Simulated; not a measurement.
Species: Mg2+. Configuration: [Ne].

Calculated with a radial shooting solver on a logarithmic mesh with Libxc functionals: scalar-relativistic Kohn-Sham, XLYP, spin-unpolarised, spherical densities, finite nucleus; Fermi nuclear charge, rms radius 3.057 fm.

Energy parts (eV):
| part | energy |
|---|---|
| total | -5432.819 |
| kinetic | 5440.007 |
| electron-nucleus | -12825.453 |
| Hartree | 2392.763 |
| exchange-correlation | -440.137 |

Orbitals (lengths in bohr, moments of r in powers of bohr):
| orbital | occ. | eigenvalue (eV) | <r^4> | <1/r> |
|---|---|---|---|---|
| 1s | 2 | -1281.969 | 0.001373 | 11.63 |
| 2s | 2 | -99.9097 | 0.6473 | 2.106 |
| 2p | 6 | -66.8049 | 0.8467 | 1.967 |

The highest occupied level is 2p at -66.805 eV. The density falls to 0.001 e/bohr^3 at r = 2.23 bohr.

The calculation behind this took 0.07 s of wall time on one thread of Arm Neoverse V1. The host was shared with other jobs, which can slow a run.
